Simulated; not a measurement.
Q: Coulomb parameter of the 4d shell of the rhodium ion Rh2+ in the model configuration [Kr] 4d5 5p2, as a second difference U = [E(n + 0.5) + E(n - 0.5) - 2 E(n)] / (0.5)^2 with all orbitals relaxed. "Bare": the charge of the atom changes with n. "Screened": the 5p shell takes up the change at fixed total charge, which measures U(4d,4d) + U(5p,5p) - 2 U(4d,5p). Method: scalar-relativistic Kohn-Sham, r2SCAN, spin-unpolarised, spherical densities, finite nucleus; meta-GGA in the generalised Kohn-Sham scheme; Fermi nuclear charge, rms radius 4.4945 fm; computed with a radial shooting solver on a logarithmic mesh with Libxc functionals. Estimate both.

A: U(bare) = 13.589 eV, U(screened by 5p) = 3.006 eV, against the Slater integral F0(4d,4d) = 18.444 eV with frozen orbitals.

Cost: 5 timed runs behind this took 0.15 to 0.16 s of wall time each (median 0.15 s), on one thread of Intel Xeon Platinum 8259CL. The hosts were shared with other jobs, which can slow a run.
